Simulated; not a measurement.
The numbers below are computed, except where a source is named.
Species: the thorium ion Th10+. Configuration: [Hg] (the NIST ground configuration). Code: a radial shooting solver on a logarithmic mesh with Libxc functionals. Model: scalar-relativistic Kohn-Sham, TASK exchange with Perdew-Wang LDA correlation, spin-unpolarised, spherical densities, finite nucleus; meta-GGA in the generalised Kohn-Sham scheme; Fermi nuclear charge, rms radius 5.7848 fm.

Local quantities along the radius. ELF = 1/(1 + alpha^2) is the electron localisation function; alpha = (tau - tau_W)/tau_unif compares the Pauli kinetic energy density with that of the uniform gas. tau is taken from the large components.

```
   r/bohr * ELF (the largest magnitude, 1, reaches the edge; | marks zero)
 0.000647 |                                                      *
0.0007532 |                                                      *
0.0008769 |                                                      *
 0.001021 |                                                      *
 0.001188 |                                                      *
 0.001384 |                                                      *
 0.001611 |                                                      *
 0.001875 |                                                      *
 0.002183 |                                                      *
 0.002541 |                                                      *
 0.002958 |                                                      *
 0.003444 |                                                      *
 0.004009 |                                                      *
 0.004668 |                                                      *
 0.005434 |                                                     *
 0.006326 |                                                     *
 0.007364 |                                                    *
 0.008573 |                                                   *
 0.009981 |                                               *
  0.01162 |                                         *
  0.01353 |                                *
  0.01575 |                        *
  0.01833 |                  *
  0.02134 |                  *
  0.02484 |                      *
  0.02892 |                             *
  0.03367 |                                    *
   0.0392 |                                       *
  0.04563 |                                       *
  0.05312 |                                   *
  0.06185 |                          *
  0.07142 |                   *
  0.08315 |                   *
   0.0968 |                          *
   0.1127 |                                   *
   0.1312 |                                      *
   0.1527 |                                  *
   0.1778 |                       *
    0.207 |                *
    0.241 |                     *
   0.2805 |                                 *
   0.3266 |                                      *
   0.3802 |                                    *
   0.4426 |                          *
   0.5152 |                 *
   0.5998 |                   *
   0.6983 |                              *
   0.8129 |                                    *
   0.9464 |                                   *
    1.102 |                             *
    1.283 |                       *
    1.493 |                    *
    1.738 |                 *
    2.024 |              *
    2.356 |        *
    2.743 |   *
    3.193 |*
    3.717 *
```

On this mesh the ELF has minima near r = 0.021, 0.083, 0.21, 0.52 bohr, which separate the shells, and maxima near 0.039 (0.73), 0.13 (0.71), 0.33 (0.72), 0.81 (0.68).

Cost: the run behind this needed 0.16 s (wall time) on one thread (processor not recorded).
